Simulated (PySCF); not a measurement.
Electron correlation in No(89+) (nobelium, charge +89)

[Ne] 3s2 3p1, 2P determinant. All numbers are calculated (PySCF 2.14, the non-relativistic Hamiltonian (point nucleus), in an even-tempered Gaussian basis (16 s from 35 bohr⁻², ratio 2.5; 10 p from 45 bohr⁻², ratio 2.5; 4 d from 170 bohr⁻², ratio 2.7; 4 f from 250 bohr⁻², ratio 2.7)). Frozen: 1s2; 11 electrons correlated; the 17 highest virtual orbitals of each spin left out.

```
  level  correlation energy (mhartree)
   CCSD                        -647.33
    (T)                          -1.60
CCSD(T)                        -648.93
```

Diagnostics: T1 = 0.00054, D1 = 0.0023, largest double amplitude 0.084.

Is a single reference adequate?

Mostly. T1 lies below 0.03, but a double amplitude of this size points to a near-degeneracy that CCSD handles and MP2 describes poorly.

At this charge a non-relativistic calculation is a model, useful for the Z dependence of the correlation energy.
